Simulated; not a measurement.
Species: Md+. Configuration: [Rn] 5f13 7s1. Method: Dirac Kohn-Sham, LB94 model potential, spin-unpolarised, spherical densities, finite nucleus; open shells fill j = l - 1/2 first; Fermi nuclear charge, rms radius 5.89 fm (estimated from 0.836 A^(1/3) + 0.57 fm); computed with a radial shooting solver on a logarithmic mesh with Libxc functionals. Some entries of the table are withheld. Estimate them.

orbital,occ.,eigenvalue (eV),<1/r> (bohr^-1)
1s1/2,2,-146207.2,146.6
2s1/2,2,-28358.83,(1)
2p1/2,2,-27504.44,(2)
2p3/2,4,-21302.19,(3)
3s1/2,2,-7378.731,13.62
3p1/2,2,-6971.882,13.58
3p3/2,4,-5509.635,10.22
3d3/2,4,-4861.457,10.13
3d5/2,6,-4582.575,9.525
4s1/2,2,-1986.355,5.831
4p1/2,2,-1795.017,5.740
4p3/2,4,-1398.285,4.587
4d3/2,4,-1093.329,4.422
4d5/2,6,-1023.202,4.209
4f5/2,6,-621.9144,(4)
4f7/2,8,-602.2200,(5)
5s1/2,2,-466.1291,2.676
5p1/2,2,-386.1777,2.569
5p3/2,4,-280.8889,2.108
5d3/2,4,(6),1.889
5d5/2,6,(7),1.799
6s1/2,2,-75.3927,1.106
6p1/2,2,-51.3874,0.9817
6p3/2,4,-35.2700,0.7806
5f5/2,6,(8),(9)
5f7/2,7,(10),(11)
7s1/2,1,-14.4484,0.3938

Answer. 
(1) 2s1/2 <1/r> (bohr^-1): 37.95
(2) 2p1/2 <1/r> (bohr^-1): 38.11
(3) 2p3/2 <1/r> (bohr^-1): 25.46
(4) 4f5/2 <1/r> (bohr^-1): 3.981
(5) 4f7/2 <1/r> (bohr^-1): 3.901
(6) 5d3/2 eigenvalue (eV): -163.4728
(7) 5d5/2 eigenvalue (eV): -148.1062
(8) 5f5/2 eigenvalue (eV): -19.9367
(9) 5f5/2 <1/r> (bohr^-1): 1.274
(10) 5f7/2 eigenvalue (eV): -17.7570
(11) 5f7/2 <1/r> (bohr^-1): 1.229

Time and hardware: the run behind this took 0.2 s of wall time on one thread (processor not recorded).
